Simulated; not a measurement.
The numbers below are computed, except where a source is named.
Fm+, 99 electrons, occupied as [Rn] 5f12 7p1 (not the ground configuration). Level of theory: scalar-relativistic Kohn-Sham, LDA (Slater exchange, Perdew-Wang correlation), spin-unpolarised, spherical densities, point nucleus (a radial shooting solver on a logarithmic mesh with Libxc functionals).

X-ray form factor f0, the Fourier transform of the density (f0(0) = 99):

sin(theta)/lambda (1/angstrom)  f0 (electrons)
0.05                                    97.656
0.1                                     94.433
0.15                                    90.310
0.2                                     85.653
0.25                                    80.769
0.3                                     75.980
0.4                                     67.402
0.5                                     60.379
0.6                                     54.632
0.8                                     45.740
1                                       39.158
1.25                                    32.907
1.5                                     27.884
2                                       20.255

The calculation behind this took 0.27 s of wall time on one thread (processor not recorded).
